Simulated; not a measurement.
Reactions of CH6BClOSi, SMILES `C[SiH2]B(O)Cl`.

Gas-phase electronic energies from the program, PBE0-D4/def2-TZVP geometries. CBS: MP2 limit from def2 TZ/QZ plus the TZ coupled-cluster correction, frozen cores. This one scheme is used for every species. Functionals use def2-TZVPP. B3LYP here is the variant with VWN-RPA as its local correlation; programs differ in this. For As outer-core shells are correlated without core-valence functions, which leaves a few kJ/mol of doubt a bond. Scalar relativity is left out up to krypton. Each species was taken in one conformer, which may not be the lowest.

```
                                                              reaction  B2PLYP (kJ/mol)  CCSD/CBS(def2) (kJ/mol)  B3LYP-D4 (kJ/mol)
               `C[SiH2]B(O)Cl` + `CB(O)O` → `COB(C)O` + `OB([SiH3])Cl`               75                       79                 72
                 `C[SiH2]B(O)Cl` + `[AsH3]` → `C[SiH2][AsH2]` + `OBCl`              -57                      -57                -54
`C[SiH2]B(O)Cl` + `Cl[SiH]1CC1` → `C[C@H]1C[Si@H]1Cl` + `OB([SiH3])Cl`               34                       34                 33
                     `C[SiH2]B(O)Cl` + CH₃NH₂ → `NCB(O)Cl` + `C[SiH3]`              -20                      -20                -18
             `C[SiH2]B(O)Cl` + `N[SiH3]` → `N[SiH2]B(O)Cl` + `C[SiH3]`               -2                       -2                 -2
```

Q: Give the CCSD(T)/CBS values in the same order. (Best estimate.)

A: Computed: 79, -57, 33, -19, -1 kJ/mol.

Largest T1 diagnostic: 0.013, for `OB([SiH3])Cl`.

Wall-clock times of runs on species here (4 to 12 atoms): PBE0-D4/def2-TZVPP single point (14 runs), 0.35 to 4.7 s each; PBE0-D4/def2-TZVP vibrational analysis (11 runs), 4.7 s to 3.3 min each. They ran on 2 to 4 threads of various Arm Neoverse and Intel Xeon processors (where recorded). Some hosts were shared, and the program was a development build.
